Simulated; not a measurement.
Coupled-cluster run, CH₂GaNO, SMILES `O=C=[N][GaH2]`.

```yaml
crystal:
  periodic: [false, false, false]
  atoms:
    - {symbol: O, position_ang: [0.509722, -2.838111, 0.342536]}
    - {symbol: C, position_ang: [0.309427, -1.694422, 0.205920]}
    - {symbol: N, position_ang: [0.106554, -0.527675, 0.066674]}
    - {symbol: Ga, position_ang: [-0.227803, 1.257632, -0.152304]}
    - {symbol: H, position_ang: [-0.018906, 1.795781, -1.595319]}
    - {symbol: H, position_ang: [-0.678985, 2.006795, 1.132493]}
basis:
  gaussian: {orbitals: def2-SVP}
correlation: {method: ccsd_t}
```

```sh
$ dft run in.yaml --threads 4 --pin off --events-out ev --progress --plain --max-ram 10444MiB
```

Log, shortened:

```
Functional definition: HF
843 factors; integrals over basis functions are off by at most 1.1e-3 eV
mean field evaluation 1: about -56903.0685 eV, gradient 3.6e1 eV
mean field evaluation 2: about -56903.1304 eV, gradient 3.6e1 eV
mean field evaluation 4: about -56905.7084 eV, gradient 2.7e0 eV
mean field evaluation 8: about -56905.7385 eV, gradient 3.0e-4 eV
mean field -56905.73845650 eV, -2091.2473161816 hartree, gradient 1.2e-6 eV, S^2 0.000000; 0 other end points of the search recorded, 0 dependent functions left out
12 core orbitals not correlated: weight in the atoms' cores, before any rotation towards them, 1.000 or more for the frozen orbitals, at most 0.000 for the correlated occupied ones
reference -56905.73845650 eV, -2091.2473161816 hartree; 15, 15 occupied and 57, 57 virtual orbitals, 843 factors
second order -18.19748782 eV of doubles, -0.00000000 eV of singles
cycle   1  -17.40440437 eV  change    7.9e-1 eV  update   1.3e-1
cycle   2  -18.08365330 eV  change   -6.8e-1 eV  update   4.3e-2
cycle   3  -18.22473813 eV  change   -1.4e-1 eV  update   2.0e-2
cycle   4  -18.21218736 eV  change    1.3e-2 eV  update   4.4e-3
cycle   5  -18.21012758 eV  change    2.1e-3 eV  update   2.2e-3
cycle   6  -18.21133536 eV  change   -1.2e-3 eV  update   6.9e-4
cycle   7  -18.21115403 eV  change    1.8e-4 eV  update   3.7e-4
cycle   8  -18.21099915 eV  change    1.5e-4 eV  update   1.3e-4
cycle   9  -18.21104171 eV  change   -4.3e-5 eV  update   5.1e-5
cycle  10  -18.21105648 eV  change   -1.5e-5 eV  update   1.7e-5
perturbative correction -0.69517152 eV, -0.0255470821 hartree
Total energy: -56924.64468451 eV, -2091.9421072456 hartree
```

Hardware: 4 threads of an Arm Neoverse V1 on a shared host. Wall time 2.3 s, peak host memory 0.26 GiB.

Correlation energy per correlated electron: -0.630 eV. T1 diagnostic: 0.0161.
